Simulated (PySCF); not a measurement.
Mapped SMILES: `[Cl:1][C:2]1=[CH:3][CH:4]=[C:5]([C:6]([Cl:7])([Cl:8])[Cl:9])[SiH2:10]1` (H(Xn): hydrogen on atom n).

[PySCF 2.14: GFN2-xTB structure; PBE0/pcSseg-1 with gauge-including orbitals; no relativistic terms; a single conformation; no solvent; equivalent nuclei averaged]

Scale: 13C vs TMS (reference shieldings calculated alike).

Task: Do the 13C shifts follow the atomic charges (in e)? Tabulate both.

Result: 
```csv
atoms,hybridisation,δ (ppm),σ para (ppm),Hirshfeld,IAO,Mulliken,ESP-fitted
C2,sp2,161.1,-232,-0.07,-0.28,-0.40,-0.18
C5,sp2,152.1,-225,-0.13,-0.30,-0.27,-0.02
C3,sp2,148.8,-212,-0.05,-0.16,+0.01,-0.20
C4,sp2,147.8,-210,-0.03,-0.11,-0.01,+0.13
C6,sp3,119.1,-167,+0.09,+0.04,-0.37,-0.62
```

Correlation coefficients of δ with charge over these carbons: Hirshfeld -0.88, IAO -0.90, Mulliken +0.17, ESP-fitted +0.75; with the paramagnetic shielding -0.99. Among the 4 sp2 carbons alone: Hirshfeld -0.28, IAO -0.72, Mulliken -0.92, ESP-fitted -0.52. With so few points, grouped by hybridisation, these coefficients are fragile. Charge is one influence among several: hybridisation and low-lying excitations act through the paramagnetic term.

Carbons that carry Cl, above all several Cl atoms, come out too deshielded, partly because spin–orbit coupling is missing. Shifts are as computed. Against solution values, carbons near 30 ppm lie about +3 ppm off and those near 130 ppm about +5 ppm; carbons on Cl a further +6 ppm. Of 1211 compounds with measured shifts, 218 miss one by over three times the rms of a fit or turn the order of signals round; such compounds aren't used in these exercises.

The PBE0/pcSseg-1 NMR shielding run behind this (14 atoms in its input) took 56 s of wall time on one thread of Arm Neoverse V2, with a peak memory of 1 GiB. The host was shared, so the time is rough.
